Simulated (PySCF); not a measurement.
Al(Cl)3(OH2) (AlCl3H2O), SMILES O.[Cl][Al]([Cl])[Cl] (of its parts, which are bonded in the computed structure), neutral, multiplicity 1.

Coordinates come from a B3LYP-D3(BJ)/def2-SVP optimisation. The structure was generated by enumeration; whether it is a known compound was not checked.

The numbers are results of B3LYP-D3(BJ)/def2-SVP in PySCF, not measurements.

Frequencies are harmonic and unscaled.

| mode | ν (cm⁻¹) | IR (km/mol) | Raman (Å⁴/amu) | depolarisation | moving atoms (share of kinetic energy) |
|---|---|---|---|---|---|
| 1 | 120 | 0.5 | 0.6 | 0.75 | Cl 53 %, O 36 %, H 11 % |
| 2 | 120 | 7.6 | 1.2 | 0.74 | Cl 64 %, O 29 % |
| 3 | 154 | 1.4 | 1.9 | 0.75 | Cl 60 %, Al 17 %, O 12 %, H 11 % |
| 4 | 168 | 13.3 | 2.0 | 0.74 | Cl 54 %, O 21 %, Al 14 %, H 11 % |
| 5 | 197 | 47.5 | 0.9 | 0.51 | Cl 41 %, Al 32 %, O 23 % |
| 6 | 237 | 48.6 | 1.9 | 0.75 | H 97 % |
| 7 | 378 | 6.9 | 8.6 | 0.04 | Cl 85 %, O 11 % |
| 8 | 458 | 30.4 | 0.2 | 0.45 | Al 48 %, O 38 %, H 8 % |
| 9 | 494 | 292.8 | 0.7 | 0.02 | H 59 %, O 24 %, Cl 10 % |
| 10 | 538 | 77.6 | 2.6 | 0.75 | Al 45 %, Cl 34 %, H 17 % |
| 11 | 619 | 252.0 | 0.9 | 0.57 | Al 61 %, Cl 23 %, H 14 % |
| 12 | 703 | 113.5 | 2.3 | 0.75 | H 66 %, Al 21 %, O 9 % |
| 13 | 1583 | 115.7 | 4.7 | 0.75 | H 92 % |
| 14 | 3714 | 79.8 | 80.2 | 0.08 | H 96 % |
| 15 | 3804 | 191.6 | 22.4 | 0.75 | H 92 % |
